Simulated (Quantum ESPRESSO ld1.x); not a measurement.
Input file for ld1.x (Quantum ESPRESSO 7.5):

```
 &input
    zed=88.0,
    iswitch=1,
    rel=1,
    lsd=1,
    dft='PW',
    config='[He] 2s1 4p1',
    verbosity='high',
    prefix='ld1',
    max_out_wfc=37,
    file_charge='ld1.rho',
 /
```

Output:

```
     Program LD1 v.7.5 starts

     --------------------------- All-electron run ----------------------------

     scalar relativistic calculation

     atomic number is 88.00
     dft =PW   lsd =1 sic =0 latt =0  beta=0.20 tr2=1.0E-14
     Exchange-correlation= PW
                           (   1   4   0   0   0   0   0)
     mesh =2137 r(mesh) = 100.55081 a.u. xmin = -8.00 dx = 0.00800
     1 Ry =  13.60569312 eV, c = 137.03599908

     n l     nl                  e(Ry)          e(Ha)          e(eV)
     1 0     1S 1( 1.00)   -8527.323067940   -4263.661533970-116020.1408230
     2 0     2S 1( 1.00)   -2151.212916641   -1075.606458320 -29268.7427860
     4 1     4P 1( 1.00)    -474.352207927    -237.176103964  -6453.8905733
     1 0     1S 2( 1.00)   -8524.253751970   -4262.126875985-115978.3806518
     2 0     2S 2( 0.00)   -2140.472722878   -1070.236361439 -29122.6150056
     4 1     4P 2( 0.00)    -470.443408940    -235.221704470  -6400.7086538

     final scf error:  9.4E-16 reached in  12 iterations

     Etot =  -20034.500031 Ry,  -10017.250015 Ha, -272583.259292 eV
     Total magnetization:    2.00 Bohr mag.

     Ekin =   25797.001870 Ry,   12898.500935 Ha,  350986.090943 eV
     Encl =  -46095.395840 Ry,  -23047.697920 Ha, -627159.810182 eV
     Eh   =     403.709762 Ry,     201.854881 Ha,    5492.751127 eV
     Exc  =    -139.815823 Ry,     -69.907911 Ha,   -1902.291180 eV

     normalization and overlap integrals

     s(1S/1S) =  1.000000  <r> =   0.0145  <r2> =    0.0003  r(max) =   0.0087
     s(1S/2S) = -0.050400
     s(2S/2S) =  1.000000  <r> =   0.0588  <r2> =    0.0041  r(max) =   0.0503
     s(4P/4P) =  1.000000  <r> =   0.2551  <r2> =    0.0740  r(max) =   0.2615
     s(1S/1S) =  1.000000  <r> =   0.0145  <r2> =    0.0003  r(max) =   0.0087
     s(1S/2S) = -0.050393
     s(2S/2S) =  1.000000  <r> =   0.0588  <r2> =    0.0041  r(max) =   0.0503
     s(4P/4P) =  1.000000  <r> =   0.2560  <r2> =    0.0745  r(max) =   0.2615

     ------------------------ End of All-electron run ------------------------
```

Run on one thread of a shared host, so times are rough (Intel(R) Xeon(R) Processor @ 2.60GHz): 0.53 s of CPU time, 0.61 s wall, 12 iterations on 2137 mesh points.
